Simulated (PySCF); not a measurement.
One ligand changed at a time: L-Cu-X. Isolated molecules, 0 K electronic values unless said otherwise. One relaxed conformer stands for each flexible species; it need not be the lowest. Multiplicities are imposed; where one is given, others were not computed.

The numbers are results of B3LYP-D3(BJ)/def2-TZVP // TPSS-D3(BJ)/def2-SVP run with PySCF, not measurements. All candidates: neutral, multiplicity 1. B3LYP has the VWN-RPA correlation part, as in Gaussian. 

The HOMO comes out as -6.97 eV and the HOMO–LUMO gap is 4.38 eV. The LUMO is -2.59 eV.

Q: Say which member has these values.
(A) [Cu(CO)(OH)]
(B) [Cu(C2H4)(CH3)]
(C) [Cu(NH3)(OH)]
(D) [Cu(CNH)(CH3)]

A: A, [Cu(CO)(OH)]. The others give [Cu(CNH)(CH3)]: -5.79 eV, 4.32 eV, -1.48 eV; [Cu(C2H4)(CH3)]: -5.85 eV, 4.01 eV, -1.84 eV; [Cu(NH3)(OH)]: -5.42 eV, 4.46 eV, -0.96 eV
